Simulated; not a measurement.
Reactions of `C[CH2][Sn][NH2]`.

Calculated with an electronic-structure code (gas phase, PBE0-D4/def2-TZVP geometries, no zero-point term in ΔE). CCSD(T)/CBS is the MP2 limit (def2-TZVPP, def2-QZVPP) plus CCSD(T) − MP2 in def2-TZVPP, frozen cores. This one scheme is used for every species. DFT in def2-TZVPP. def2 core potentials past Kr. For Br, Ge, In, Se, Sn outer-core shells are correlated without core-valence functions, which leaves a few kJ/mol of doubt a bond. Scalar relativity is left out up to krypton. One conformer a species, not always the lowest.

```
                                                                             reaction  CCSD(T)/CBS(def2) (kcal/mol)
                          `C[CH2][Sn][NH2]` + silanol → `[NH2][Sn][O][SiH3]` + ethane                         -30.4
                                   `C[CH2][Sn][NH2]` + HCl → `[NH2][Sn][Cl]` + ethane                         -42.3
                                      `C[CH2][Sn][NH2]` + H₂ → `[CH3][Sn][NH2]` + CH₄                         -19.3
`C[CH2][Sn][NH2]` + `[CH3][GeH]([OH])[F]` → `C[CH2][Sn][F]` + `[CH3][GeH]([NH2])[OH]`                           1.6
                  `C[CH2][Sn][NH2]` + `[AlH2][Br]` → `[NH2][Sn][Br]` + `C[CH2][AlH2]`                             ?
                 `C[CH2][Sn][NH2]` + `[SeH][InH2]` → `C[Se][InH2]` + `[CH3][Sn][NH2]`                             ?
                                 `C[CH2][Sn][NH2]` + CH₃OH → `C[O][Sn][NH2]` + ethane                         -24.7
            `C[CH2][Sn][NH2]` + `CS[SiH2][SiH3]` → `C[S][Sn][NH2]` + `CC[SiH2][SiH3]`                         -15.2
                                `C[CH2][Sn][NH2]` + `NCBF` → `[NH2][Sn][F]` + `CCBCN`                             ?
                    `C[CH2][Sn][NH2]` + `CCN[SiH3]` → `C[CH2][Sn][CH2]C` + `NN[SiH3]`                          47.1
```

(1) Fill in the missing values. (Estimate.)

Largest T1 diagnostic: 0.017, for `[NH2][Sn][F]`.

## Answers

(1) Computed: `C[CH2][Sn][NH2]` + `[AlH2][Br]` → `[NH2][Sn][Br]` + `C[CH2][AlH2]`: -1.1 kcal/mol; `C[CH2][Sn][NH2]` + `[SeH][InH2]` → `C[Se][InH2]` + `[CH3][Sn][NH2]`: -0.3 kcal/mol; `C[CH2][Sn][NH2]` + `NCBF` → `[NH2][Sn][F]` + `CCBCN`: +0.2 kcal/mol.

Wall times of runs on species here (2 to 15 atoms): PBE0-D4/def2-TZVPP single point (28 runs), 0.05 to 14 s each on 2 to 4 threads, plus one NVIDIA H100 GPU for one of the runs; MP2/def2-QZVPP single point (20 runs), 3.8 to 56 s each on 2 to 4 threads, plus one NVIDIA H100 GPU for one of the runs; PBE0-D4/def2-TZVP relaxation (28 runs), 0.15 s to 6.5 min each on 2 to 4 threads, plus one NVIDIA H100 GPU for one of the runs; PBE0-D4/def2-TZVP vibrational analysis (25 runs), 0.15 s to 7.5 min each on 2 to 4 threads. They ran on various AMD EPYC, Arm Neoverse and Intel Xeon processors (where recorded). Some hosts and some GPUs were shared, so the times are rough. The program was a development build.
